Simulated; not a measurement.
Exchange energies: the exact (Fock) value of the Kohn-Sham orbitals and density-functional approximations, in hartree. Species: Mc [Rn] 5f14 6d10 7s2 7p3; Ar3+ [Ne] 3s2 3p3; Bi [Hg] 6p3; Gd3+ [Xe] 4f7; Ag19+ [Ar] 3d10. Method: non-relativistic Kohn-Sham, exchange-only LDA, spin-polarised, spherical densities, point nucleus; computed with a radial shooting solver on a logarithmic mesh with Libxc functionals. Every spin shell is full or empty, so the densities are truly spherical. Functionals are evaluated on that one density, not self-consistently.

functional        Mc      Ar3+        Bi      Gd3+     Ag19+
exact       -620.246  -28.9482  -365.945  -235.622  -128.069
LDA          -600.08   -26.698   -352.23   -225.72   -120.90
PBE          -618.04   -28.790   -364.65   -234.97   -127.22
RPBE         -618.56   -28.946   -365.07   -235.33   -127.59
PW91         -620.24   -28.912   -366.06   -235.93   -127.75
OPTX         -634.32   -28.978   -372.98   -239.57   -129.31
AM05         -600.93   -26.976   -352.92   -226.33   -121.57
G96          -623.02   -28.979   -367.60   -236.86   -128.30
EV93         -616.36   -29.268   -363.97   -234.87   -127.83
TPSS         -616.94   -29.003   -364.30   -235.00   -127.57
revTPSS      -614.67   -28.801   -362.61   -233.69   -126.73
SCAN         -619.78   -29.027   -366.09   -236.06   -128.20
r2SCAN       -618.45   -28.947   -365.23   -235.46   -127.85
MVS          -620.17   -28.879   -366.17   -235.93   -128.00

Time and hardware: 5 timed runs behind this took 0.13 to 0.39 s of wall time each (median 0.26 s), on one thread (processor not recorded).
